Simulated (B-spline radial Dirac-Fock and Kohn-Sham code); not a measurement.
# Scattering functions of Bh³⁶⁺

System: the Bh³⁶⁺ ion, 1s2 2s2 2p6 3s2 3p6 3d10 4s2 4p6 4d10 4f14 5s2 5p6 5d3 (predicted ground configuration).

Calculated with a B-spline atomic structure program, using Dirac-Fock orbitals of the configuration average with a finite nucleus. f₀ is the Fourier transform of the spherical electron density, S the Waller-Hartree incoherent function, and s = sin θ/λ.

```
s (Å⁻¹)      f₀       S
      0  71.000   0.000
    0.1  70.533   0.387
   0.12  70.329   0.555
   0.14  70.089   0.751
   0.17  69.665   1.094
    0.2  69.165   1.495
   0.24  68.386   2.108
   0.29  67.245   2.986
   0.35  65.657   4.170
   0.42  63.549   5.677
    0.5  60.884   7.496
   0.61  56.940  10.051
   0.73  52.516  12.805
   0.87  47.500  15.912
   1.05  41.644  19.691
   1.26  35.879  23.697
   1.51  30.388  27.783
   1.81  25.267  31.872
   2.18  20.543  36.228
   2.62  16.738  40.855
   3.14  14.046  45.669
   3.77  11.983  50.384
   4.53   9.891  54.460
```

f₀ starts at the number of electrons, 71, and has fallen to half at s ≈ 1.28 Å⁻¹. The sum of ⟨r²⟩ over the electrons is 6.383 bohr².
